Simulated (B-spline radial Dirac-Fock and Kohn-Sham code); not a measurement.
## Magnetic form factor of the 4f shell of Rn³⁰⁺

System: Rn³⁰⁺ in the configuration [Kr] 4d10 4f10.

The run's input, task.json:

```json
{"items": [{
  "Z": 86,
  "q": 30,
  "cfg": [[1, 0, 2], [2, 0, 2], [2, 1, 6], [3, 0, 2], [3, 1, 6], [3, 2, 10], [4, 0, 2], [4, 1, 6], [4, 2, 10], [4, 3, 10]],
  "A": 222,
  "rrms": 5.6915,
  "do": ["scatter"],
  "s": [0.0, 0.05, 0.1, 0.15, 0.2, 0.25, 0.3, 0.35, 0.4, 0.45, 0.5, 0.6, 0.7, 0.8, 0.9, 1.0, 1.1, 1.2, 1.4, 1.6, 1.8, 2.0, 2.5, 3.0, 3.5, 4.0, 5.0, 6.0],
  "pz": [0, 0.1, 0.13, 0.17, 0.23, 0.31, 0.4, 0.54, 0.71, 0.94, 1.2, 1.6, 2.2, 2.9, 3.8, 5.0, 6.6, 8.8, 12.0, 15.0, 20.0],
  "hv_scatter": [1000, 5000, 10000, 17479.3, 20000, 30000, 500000, 1000000]
}]}
```

Launch: `python xray_run.py task.json out`

The computed values come from a radial finite-basis atomic code: relativistic Hartree-Fock (Dirac-Fock) wave functions, averaged over the configuration. ⟨j_K⟩ is the integral of the 4f radial density with the spherical Bessel function j_K(4πsr), s = sin θ/λ.

Hund's rules give S = 2, L = 6, J = 8 for 4f10, so g = 1.250, and the dipole approximation is F = ⟨j0⟩ + C₂⟨j2⟩ with C₂ = (2 − g)/g = 0.600.

```csv
s (Å⁻¹),⟨j0⟩,⟨j2⟩,⟨j4⟩,⟨j6⟩,F (dipole)
0,1.0000,0.0000,0.0000,0.0000,1.0000
0.05,0.9971,0.0011,0.0000,0.0000,0.9978
0.1,0.9886,0.0046,0.0000,0.0000,0.9913
0.15,0.9745,0.0101,0.0000,0.0000,0.9806
0.2,0.9551,0.0178,0.0001,0.0000,0.9658
0.25,0.9308,0.0273,0.0003,0.0000,0.9471
0.3,0.9018,0.0384,0.0006,0.0000,0.9249
0.35,0.8688,0.0509,0.0011,0.0000,0.8993
0.4,0.8321,0.0645,0.0019,0.0000,0.8708
0.45,0.7924,0.0790,0.0029,0.0001,0.8398
0.5,0.7502,0.0939,0.0043,0.0001,0.8066
0.6,0.6607,0.1240,0.0082,0.0004,0.7351
0.7,0.5681,0.1527,0.0138,0.0008,0.6597
0.8,0.4765,0.1780,0.0211,0.0016,0.5833
0.9,0.3893,0.1986,0.0300,0.0029,0.5085
1,0.3090,0.2137,0.0401,0.0047,0.4372
1.1,0.2373,0.2228,0.0510,0.0072,0.3710
1.2,0.1751,0.2263,0.0621,0.0104,0.3109
1.4,0.0795,0.2184,0.0831,0.0188,0.2105
1.6,0.0182,0.1962,0.0998,0.0290,0.1359
```

Radial moments of the shell: ⟨r²⟩ = 0.1557, ⟨r⁴⟩ = 0.04034, ⟨r⁶⟩ = 0.01578 in powers of bohr.
